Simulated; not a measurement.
Excited configurations of neutral neptunium: one electron is placed in a higher orbital outside [Rn] 5f4 6d1 7s1. The ground configuration is [Rn] 5f4 6d1 7s2. Calculated with a radial shooting solver on a logarithmic mesh with Libxc functionals: scalar-relativistic Kohn-Sham, LDA (Slater exchange, Perdew-Wang correlation), spin-polarised, spherical densities, point nucleus; open shells are filled with parallel spins first (spin-orbit coupling, left out, can overturn this in heavy ions). Excitation = E - E(ground); binding = E(ion) - E, where the ion is the core of charge +1; n* = 1/sqrt(2 binding) in atomic units, and the quantum defect is n - n*.

| outer orbital | excitation (eV) | binding (eV) | n* | quantum defect | eigenvalue (eV) | <r> (bohr) |
|---|---|---|---|---|---|---|
| 6f | 5.474 | 0.960 | 3.764 | 2.236 | -0.452 | 16.16 |
| 7p | 2.490 | 3.944 | 1.857 | 5.143 | -2.130 | 5.467 |
| 7d | 4.868 | 1.566 | 2.947 | 4.053 | -0.783 | 10.98 |
| 7f | 5.761 | 0.673 | 4.495 | 2.505 | -0.385 | 27.33 |

The Delta-SCF ionisation energy is 6.434 eV (NIST Atomic Spectra Database: 6.266 eV, measured). Self-interaction in the functional shifts the binding energies and quantum defects, so they are the method's values and not measured ones. Open shells are spherical and high-spin; term and fine-structure splittings are not resolved. Spin-orbit splitting is averaged out at the scalar-relativistic level.

Run times: 6 timed runs behind this needed 0.3 to 0.46 s of wall time each (median 0.34 s), on one thread (processor not recorded).
